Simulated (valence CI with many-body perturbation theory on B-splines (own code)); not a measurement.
**Energy levels of Ds⁵⁺**

Level of theory: valence CI with perturbative core correlation (CI+MBPT): five valence electrons over a frozen Dirac-Fock core [Rn] 5f14, a basis of 7 s, 7 p, 8 d, 6 f, 4 g, 1 h functions for each j, with the one-electron correlation potential Σ1, the two-electron term Σ2, the three-electron term Σ3, Breit, model QED; selected CI, second order for the rest, scaled by the run's own slope (own B-spline code, finite nucleus).

No measured levels were compared; by estimate terms of the open shell hold to 2 to 4 % of their energy, and close levels can change places; different configurations can be misplaced against each other by 1,000 to 8,000 cm⁻¹. Among the levels kept, up to 1800 cm⁻¹ of a level comes from second order outside the variational space, and about a tenth of that is noise between levels of different J, which matters for small intervals.

Levels 46 to 90 of 208, with energies above the lowest level, (6d3/2^4 6d5/2) J=5/2. "Leading %" is the weight of the configuration and term that name the level; weights of strongly mixed levels are sums over their largest components and can fall short. In the jj column 3d3/2^4 stands for four electrons in 3d with j = 3/2. Lifetimes count E1, E2, E3, M1 and M2 decay at the calculated energies, and are blank where another channel may lead or the interval is too uncertain; long ones can be off by a factor of two.

| No. | Configuration | Term | J | E (cm⁻¹) | Leading % | Leading jj | g | Lifetime |
| --- | --- | --- | --- | --- | --- | --- | --- | --- |
| 46 | 6d⁵ | ²D | 5/2 | 83577 | 39 | 6d3/2^2 6d5/2^2 7s (32 %) | 1.185 | 1.48 ms |
| 47 | 6d⁴7s | ⁴D | 7/2 | 84329 | 24 | 6d3/2^2 6d5/2^2 7s (78 %) | 1.130 | 2.01 ms |
| 48 | 6d⁴7s | ⁴H | 13/2 | 84410 | 64 | 6d3/2^2 6d5/2^2 7s (92 %) | 1.176 | 8.29 ms |
| 49 | 6d⁵ | ²P | 3/2 | 84765 | 54 | 6d3/2^2 6d5/2^3 (58 %) | 1.120 | 2.50 ms |
| 50 | 6d⁴7s | ⁴D | 3/2 | 87168 | 60 | 6d3/2^2 6d5/2^2 7s (82 %) | 1.274 | 1.37 ms |
| 51 | 6d⁴7s | ⁴G | 5/2 | 87217 | 20 | 6d3/2^2 6d5/2^2 7s (57 %) | 1.014 | 2.22 ms |
| 52 | 6d⁴7s | ⁴D | 5/2 | 88985 | 29 | 6d3/2^2 6d5/2^2 7s (75 %) | 1.255 | 2.43 ms |
| 53 | 6d⁴7s | ⁴H | 9/2 | 89505 | 28 | 6d3/2^2 6d5/2^2 7s (72 %) | 1.086 | 2.14 ms |
| 54 | 6d⁵ | ²G | 7/2 | 90271 | 47 | 6d3/2 6d5/2^4 (52 %) | 0.961 | 2.48 ms |
| 55 | 6d⁵ | ²D | 5/2 | 91383 | 39 | 6d3/2 6d5/2^4 (34 %) | 1.128 | 1.69 ms |
| 56 | 6d⁴7s | ⁴D | 1/2 | 93312 | 65 | 6d3/2^2 6d5/2^2 7s (87 %) | 0.311 | 1.33 ms |
| 57 | 6d⁴7s | ⁴D | 3/2 | 93432 | 18 | 6d3/2^2 6d5/2^2 7s (44 %) | 0.953 | 2.38 ms |
| 58 | 6d⁴7s | ²I | 11/2 | 94067 | 48 | 6d3/2^2 6d5/2^2 7s (83 %) | 1.026 | 3.29 ms |
| 59 | 6d⁴7s | ²F | 7/2 | 95048 | 23 | 6d3/2^2 6d5/2^2 7s (66 %) | 1.189 | 1.68 ms |
| 60 | 6d⁴7s | ⁴G | 9/2 | 95441 | 34 | 6d3/2^2 6d5/2^2 7s (54 %) | 1.146 | 2.26 ms |
| 61 | 6d⁴7s | ²G | 7/2 | 96665 | 31 | 6d3/2^2 6d5/2^2 7s (58 %) | 1.077 | 1.68 ms |
| 62 | 6d⁵ | ²P | 1/2 | 97912 | 64 | 6d3/2 6d5/2^4 (59 %) | 1.023 | 1.80 ms |
| 63 | 6d⁴7s | ⁴F | 9/2 | 99266 | 45 | 6d3/2^2 6d5/2^2 7s (60 %) | 1.205 | 1.72 ms |
| 64 | 6d⁴7s | ⁴F | 3/2 | 99777 | 37 | 6d3/2^2 6d5/2^2 7s (56 %) | 0.813 | 1.56 ms |
| 65 | 6d⁴7s | ²D | 5/2 | 99818 | 28 | 6d3/2^2 6d5/2^2 7s (51 %) | 1.206 | 1.55 ms |
| 66 | 6d⁴7s | ⁴P | 5/2 | 102050 | 33 | 6d3/2^2 6d5/2^2 7s (79 %) | 1.250 | 1.14 ms |
| 67 | 6d³7s² | ⁴F | 3/2 | 104860 | 22 | 6d3/2^3 7s^2 (32 %) | 0.744 | 1.67 ms |
| 68 | 6d⁴7p | ⁴D° | 1/2 | 106600 | 33 | 6d3/2^4 7p1/2 (90 %) | 0.763 | 1.31 ns |
| 69 | 6d⁴7s | ²G | 7/2 | 106650 | 31 | 6d3/2 6d5/2^3 7s (45 %) | 1.187 | 1.32 ms |
| 70 | 6d⁴7s | ⁴G | 11/2 | 108670 | 59 | 6d3/2 6d5/2^3 7s (95 %) | 1.196 | 1.99 ms |
| 71 | 6d⁴7s | ²G | 9/2 | 109780 | 39 | 6d3/2^2 6d5/2^2 7s (47 %) | 1.191 | 1.16 ms |
| 72 | 6d⁵ | ²D | 3/2 | 110080 | 25 | 6d3/2 6d5/2^3 7s (32 %) | 0.961 | 933 μs |
| 73 | 6d⁴7s | ⁴P | 5/2 | 111160 | 27 | 6d3/2^2 6d5/2^2 7s (59 %) | 1.299 | 1.83 ms |
| 74 | 6d⁴7s | ²I | 13/2 | 111790 | 63 | 6d3/2 6d5/2^3 7s (92 %) | 1.131 | 1.90 ms |
| 75 | 6d⁴7s | ⁴D | 1/2 | 112690 | 59 | 6d3/2 6d5/2^3 7s (89 %) | 0.601 | 713 μs |
| 76 | 6d⁵ | ²D | 5/2 | 112700 | 45 | 6d5/2^5 (56 %) | 1.151 | 808 μs |
| 77 | 6d⁴7s | ²G | 7/2 | 112810 | 34 | 6d3/2^2 6d5/2^2 7s (64 %) | 1.074 | 1.31 ms |
| 78 | 6d⁴7s | ²F | 5/2 | 114260 | 33 | 6d3/2 6d5/2^3 7s (80 %) | 1.067 | 793 μs |
| 79 | 6d⁴7s | ⁴D | 7/2 | 114620 | 37 | 6d3/2 6d5/2^3 7s (88 %) | 1.113 | 908 μs |
| 80 | 6d⁴7s | ⁴F | 3/2 | 116070 | 24 | 6d3/2 6d5/2^3 7s (32 %) | 1.070 | 816 μs |
| 81 | 6d⁴7s | ⁴P | 1/2 | 116370 | 40 | 6d3/2 6d5/2^3 7s (35 %) | 2.195 | 903 μs |
| 82 | 6d⁴7s | ²G | 9/2 | 118810 | 38 | 6d3/2 6d5/2^3 7s (69 %) | 1.111 | 1.32 ms |
| 83 | 6d³7s² | ⁴F | 5/2 | 118830 | 43 | 6d3/2^2 6d5/2 7s^2 (48 %) | 1.058 | 1.29 ms |
| 84 | 6d⁴7s | ²P | 3/2 | 119200 | 35 | 6d3/2 6d5/2^3 7s (47 %) | 1.151 | 915 μs |
| 85 | 6d⁴7s | ²H | 11/2 | 119810 | 59 | 6d3/2 6d5/2^3 7s (95 %) | 1.041 | 1.37 ms |
| 86 | 6d⁴7s | ²F | 7/2 | 122040 | 24 | 6d3/2 6d5/2^3 7s (82 %) | 1.166 | 1.08 ms |
| 87 | 6d⁴7s | ⁴P | 3/2 | 122530 | 28 | 6d3/2 6d5/2^3 7s (62 %) | 1.042 | 310 μs |
| 88 | 6d⁴7p | ⁴P° | 1/2 | 123580 | 35 | 6d3/2^3 6d5/2 7p1/2 (93 %) | 1.616 | 1.16 ns |
| 89 | 6d³7s² | ⁴F | 5/2 | 123850 | 28 | 6d3/2 6d5/2^3 7s (42 %) | 1.145 | 912 μs |
| 90 | 6d⁴7p | ⁶F° | 3/2 | 127510 | 44 | 6d3/2^3 6d5/2 7p1/2 (90 %) | 1.106 | 924 ps |

Where two levels of one J and parity lie close, their mixing, g and order are uncertain.

Cost: the run behind this took 16 min (wall time) on one thread of Intel Xeon at 2.3 GHz. The host was shared with other jobs, which can slow a run.
